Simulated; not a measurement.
Program: an electronic-structure code. Geometries: PBE0-D4/def2-TZVP. ΔE: electronic, gas phase. CBS: MP2 limit from def2 TZ/QZ plus the TZ coupled-cluster correction, frozen cores. DFT in def2-TZVPP. Elements past krypton have def2 core potentials. For In outer-core shells are correlated without core-valence functions, which leaves a few kJ/mol of doubt a bond. One conformer a species, not always the lowest.

Reaction (formal exchange of groups at the In–C bond): `C[CH](C)[InH][CH](C)C` + `CCC` → `C[CH](C)[InH2]` + `CC(C)C(C)C`

CCSD(T)/CBS gives +0.7 kcal/mol.

Problem. Another level gave +3.7 kcal/mol. Which?
A. CCSD/def2-TZVPP
B. LDA (SPW92)/def2-TZVPP
C. B2PLYP/def2-TZVPP
D. BLYP/def2-TZVPP

Solution. D. BLYP 3.7, CCSD/def2-TZVPP -0.5, B2PLYP 1.2, LDA (SPW92) -3.6 kcal/mol.

Largest T1 diagnostic among the species: 0.012.

The D4 term adds −1.6 kcal/mol with B3LYP and −0.9 kcal/mol with PBE0; it sums over pairs of atoms, weighted by their polarisabilities, and B3LYP, whose exchange is more repulsive, gets the larger term. Leaving LDA and LC-ωPBE aside and taking each functional with its dispersion term where it has one, the values, not all of them listed here, spread over 4.7 kcal/mol, from B97M-V to B2PLYP. LDA lies −5.4 kcal/mol from PBE without D4. From BLYP to BHLYP (50 % exact exchange), in def2-TZVPP and without D4, ΔE moves by −4.0 kcal/mol.

B3LYP here is the variant with VWN-RPA as its local correlation; programs differ in this.

CCSD(T)/CBS has its own doubt, a few kJ/mol and more with outer-core shells, so smaller differences from it don't rank the levels.

Wall-clock times of runs on species here (11 to 22 atoms): PBE0-D4/def2-TZVPP single point (4 runs), 2.3 to 7.5 s each on 2 to 4 threads, plus one NVIDIA H100 GPU for 2 of the runs; PBE0-D4/def2-TZVP vibrational analysis (2 runs), 1.7 to 10 min each on 2 threads. The processor was AMD EPYC 7R13 (where recorded). Some hosts and some GPUs were shared with other jobs. The program was a development build.
